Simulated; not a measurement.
Reactions of C6H14F2Si (`CC(C)(C)C[Si](C)(F)F`).

Program: an electronic-structure code. Geometries: PBE0-D4/def2-TZVP. ΔE: electronic, gas phase. CCSD(T)/CBS is the MP2 limit (def2-TZVPP, def2-QZVPP) plus CCSD(T) − MP2 in def2-TZVPP, frozen cores. This one scheme is used for every species, atoms too. Functionals use def2-TZVPP. No spin–orbit coupling; open shells (•) take unrestricted orbitals. Spin–orbit coupling would lower the free atoms: a little for C, F, Si. Each species was taken in one conformer, which may not be the lowest.

```tsv
reaction	CCSD(T)/CBS(def2) (kJ/mol)
`CC(C)(C)C[Si](C)(F)F` → 6 C• + 2 F• + 14 H• + Si•	?
`CC(C)(C)C[Si](C)(F)F` + `CCCCC` → `CCCCCC(C)(C)C` + `C[Si](C)(F)F`	?
`CC(C)(C)C[Si](C)(F)F` + `CCO` → `CCO[Si](C)(F)F` + `CC(C)(C)C`	-128
`CC(C)(C)C[Si](C)(F)F` + `CCO[SiH3]` → `CCO[Si](C)(F)F` + `CC(C)(C)C[SiH3]`	-26
`CC(C)(C)C[Si](C)(F)F` + H₂S → `CC(C)(C)CS` + `C[SiH](F)F`	48
`CC(C)(C)C[Si](C)(F)F` + H₂ → `C[Si](C)(F)F` + `CC(C)C`	-65
```

Q: Fill in the missing values. (Estimate.)

A: The calculation gave: `CC(C)(C)C[Si](C)(F)F` → 6 C• + 2 F• + 14 H• + Si•: +9370.7 kJ/mol; `CC(C)(C)C[Si](C)(F)F` + `CCCCC` → `CCCCCC(C)(C)C` + `C[Si](C)(F)F`: -11.6 kJ/mol.

Largest T1 diagnostic: 0.012, for Si•.

Wall-clock times of runs on species here: PBE0-D4/def2-TZVP vibrational analysis (7 runs), 0.15 s to 2.1 min each. They ran on 2 to 4 threads of various AMD EPYC, Arm Neoverse and Intel Xeon processors (where recorded). Some shared hosts; development build.
